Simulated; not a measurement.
Results of a calculation; reference values are marked as such.
All-electron atom: Hs I in [Rn] 5f14 6d6 7s2.

Level of theory: non-relativistic Kohn-Sham, PBE, spin-polarised, spherical densities, point nucleus; open shells are filled with parallel spins first (spin-orbit coupling, left out, can overturn this in heavy ions); relativity is left out, which matters for an element this heavy (a radial shooting solver on a logarithmic mesh with Libxc functionals).

Energy parts (Ry):
part                        energy
total                  -75118.5000
kinetic                 75105.7178
electron-nucleus      -178151.9420
Hartree                 29060.8344
exchange-correlation    -1133.1102

Orbitals (lengths in bohr, moments of r in powers of bohr; <r^-3> diverges for s and p1/2; r(max) is where P^2 peaks):
orbital  occ.  eigenvalue (Ry)   <1/r>  <r^-3>    r(max)      <r>
1s down     1        -10300.91   107.4       -  0.009292  0.01399
1s up       1        -10300.91   107.4       -  0.009292  0.01399
2s up       1        -1845.847   25.65       -   0.05006  0.05819
2s down     1        -1845.837   25.65       -   0.05006  0.05819
2p up       3        -1795.417   25.71   46410   0.03866  0.04898
2p down     3        -1795.409   25.71   46410   0.03866  0.04898
3s up       1        -490.6836   10.25       -    0.1340   0.1431
3s down     1        -490.6798   10.25       -    0.1340   0.1431
3p up       3        -465.1149   10.22   10870    0.1251   0.1352
3p down     3        -465.1114   10.22   10870    0.1251   0.1352
3d up       5        -417.3177   10.19    2013   0.09683   0.1164
3d down     5        -417.3117   10.19    2013   0.09683   0.1164
4s up       1        -135.0246   4.792       -    0.2862   0.2970
4s down     1        -135.0189   4.792       -    0.2862   0.2970
4p up       3        -122.5497   4.725    3035    0.2817   0.2941
4p down     3        -122.5435   4.725    3035    0.2817   0.2941
4d up       5        -99.11470   4.598   527.3    0.2676   0.2857
4d down     5        -99.10696   4.598   527.3    0.2676   0.2857
4f up       7        -66.13881   4.413   147.6    0.2203   0.2646
4f down     7        -66.13147   4.413   147.6    0.2203   0.2646
5s up       1        -31.52845   2.338       -    0.5646   0.5867
5s down     1        -31.51462   2.337       -    0.5646   0.5868
5p up       3        -26.18471   2.253   826.9    0.5745   0.6026
5p down     3        -26.17109   2.253   826.6    0.5746   0.6026
5d up       5        -16.53258   2.071   126.7    0.5964   0.6420
5d down     5        -16.51787   2.071   126.7    0.5965   0.6418
6s up       1         -4.74460   1.018       -     1.170    1.274
6s down     1         -4.61417   1.026       -     1.164    1.266
5f up       7         -4.44709   1.697   24.98    0.6489   0.7639
5f down     7         -4.41895   1.702   25.11    0.6487   0.7608
6p up       3         -3.10747  0.9194   140.8     1.255    1.400
6p down     3         -2.95797  0.9271   144.3     1.247    1.392
6d up       5         -0.67938  0.6661   12.11     1.553    1.927
6d down     1         -0.51659  0.6556   11.86     1.546    1.981
7s up       1         -0.36169  0.3498       -     3.001    3.562
7s down     1         -0.30052  0.3263       -     3.152    3.795

The highest occupied level is 7s down at -4.089 eV. The electron density at the nucleus is 9.141e+05 e/bohr^3. Summed over all electrons, <r^2> = 94.39 bohr^2, which gives a Langevin (diamagnetic) susceptibility term of -74.8 x 10^-6 cm^3/mol. Spin moment in Bohr magnetons: 4. The spin density at the nucleus is -0.392 e/bohr^3 (1s -0.027, 2s -0.114, 3s -0.158, 4s 0.003, 5s 0.397, 6s -3.883, 7s 3.390).

Timing: the run behind this took 0.31 s (wall time) on one thread (processor not recorded).
